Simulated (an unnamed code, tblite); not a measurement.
Cost and result up the ladder for [Al(H2S)(H2O)5]3+ (AlSO₅H₁₂³⁺) (19 atoms). Charge 3, multiplicity 1. Geometry: PBE-D4/def2-SVP.

| atom | x (Å) | y (Å) | z (Å) |
| --- | --- | --- | --- |
| Al1 | 0.0525 | -0.0002 | 0.0341 |
| S2 | -0.7919 | 0.9985 | -2.0763 |
| H3 | -1.3155 | -0.0051 | -2.8499 |
| H4 | -1.9866 | 1.6182 | -1.8140 |
| O5 | 0.8602 | -0.7038 | 1.6615 |
| H6 | 1.3641 | -1.5473 | 1.7523 |
| H7 | 0.8618 | -0.2756 | 2.5505 |
| O8 | -1.5948 | -0.9357 | 0.4834 |
| H9 | -1.7341 | -1.4951 | 1.2858 |
| H10 | -2.4433 | -0.9574 | -0.0190 |
| O11 | 1.7242 | 0.9217 | -0.3796 |
| H12 | 2.5501 | 0.9057 | 0.1614 |
| H13 | 1.9140 | 1.4937 | -1.1628 |
| O14 | -0.5275 | 1.5515 | 1.0612 |
| H15 | -1.3914 | 1.6703 | 1.5228 |
| H16 | -0.0434 | 2.4070 | 1.1501 |
| O17 | 0.7106 | -1.5753 | -0.9065 |
| H18 | 1.5628 | -1.6484 | -1.3989 |
| H19 | 0.2281 | -2.4228 | -1.0560 |

The unnamed code on 4 threads of Intel Xeon on a shared host; xTB runs through tblite. Times are rough, summed over both states, and most runs start from the orbitals of an earlier one. PBE0-D4/def2-TZVP serves as the yardstick here, not as an exact answer. The other state is a triplet.

The xTB rows come from tblite. HOMO above LUMO, or a gap near zero within one spin, warns that the state may not be the lowest or that an electron is smeared out.

xTB has no spin-polarisation term.

```json
{"level": "GFN2-xTB", "functions": "50"}
{"level": "GFN1-xTB", "functions": "62"}
{"level": "PBE-D4/def2-TZVP", "functions": "301", "wall time": "49 s"}
{"level": "r2SCAN-D4/def2-TZVP", "functions": "301", "wall time": "66 s"}
{"level": "PBE0-D4/def2-TZVP", "functions": "301", "wall time": "1.9 min"}
```

Estimate what each level gives for the vertical triplet (eV).


```csv
level,vertical triplet (eV),difference from PBE0-D4/def2-TZVP (eV),remarks
GFN2-xTB,6.30,-0.25,–
GFN1-xTB,6.29,-0.25,–
PBE-D4/def2-TZVP,6.43,-0.12,gap within one spin near zero (triplet)
r2SCAN-D4/def2-TZVP,6.48,-0.07,–
PBE0-D4/def2-TZVP,6.55,0.00,–
```
